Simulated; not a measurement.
The numbers below are computed, except where a source is named.
All-electron atom: H I in 1s0.5 2p0.5 (fractional occupations, a model configuration).

Code: a radial shooting solver on a logarithmic mesh with Libxc functionals. Model: non-relativistic Kohn-Sham, PBE, spin-unpolarised, spherical densities, point nucleus; without spin polarisation the odd electron is poorly described.

Energy parts (hartree):
part                    energy
total                 -0.30992
kinetic                0.30386
electron-nucleus      -0.60944
Hartree                0.13936
exchange-correlation  -0.14371

Orbitals (lengths in bohr, moments of r in powers of bohr; <r^-3> diverges for s and p1/2):
| orbital | occ. | eigenvalue (hartree) | <r^2> | <r^-3> |
|---|---|---|---|---|
| 1s | 0.5 | -0.38642 | 2.803 | - |
| 2s | 0 | -0.04516 | 64.06 | - |
| 2p | 0.5 | -0.03294 | 64.85 | 0.01572 |

The highest occupied level is 2p at -0.896 eV. The configuration is held as typed, so some empty levels lie below it. The density falls to 0.001 e/bohr^3 at r = 2.66 bohr. Summed over all electrons, <r^2> = 33.82 bohr^2, which gives a Langevin (diamagnetic) susceptibility term of -26.8 x 10^-6 cm^3/mol.

Run time: the calculation behind this needed 0.04 s (wall time) on one thread (processor not recorded).
